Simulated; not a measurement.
Problem. These are the eigenvalues of the occupied orbitals of an atom or ion with whole-number occupations (eV). Method: scalar-relativistic Kohn-Sham, LDA (Slater exchange, Perdew-Wang correlation), spin-polarised, spherical densities, finite nucleus; Fermi nuclear charge, rms radius of each element as measured or else 0.836 A^(1/3) + 0.57 fm; computed with a radial shooting solver on a logarithmic mesh with Libxc functionals.

1s down: -115833.9
1s up: -115833.9
2s up: -21662.36
2s down: -21662.34
2p up: -18019.31
2p down: -18019.29
3s up: -5469.478
3s down: -5469.226
3p up: -4457.562
3p down: -4457.303
3d up: -3574.586
3d down: -3574.375
4s up: -1392.694
4s down: -1392.497
4p up: -1061.840
4p down: -1061.658
4d up: -727.5783
4d down: -727.3791
4f up: -373.0410
4f down: -372.7642
5s up: -310.0815
5s down: -309.1744
5p up: -207.5405
5p down: -206.3782
5d up: -99.5063
5d down: -98.0635
6s up: -48.6140
6s down: -46.9326
6p up: -23.9318
6p down: -22.4530
7s up: -4.6060
5f up: -4.0836
7s down: -4.0476
6d up: -2.7978

Which element is it, and in what charge state? The configuration may be excited. Open shells, if any, are filled with parallel spins first.

Solution. Z = 92, uranium, charge 0: U in [Rn] 5f3 6d1 7s2. The list shows which subshells hold electrons but not how many an open one holds; the 1s level, -4256.8 hartree, gives Z - s = 92.3 by -(Z - s)^2/2, which with screening and relativity narrows Z to a few neighbours, and the depths of the outer levels then fix element, charge and occupations together.

The calculation behind this took 0.34 s of wall time on one thread (processor not recorded).
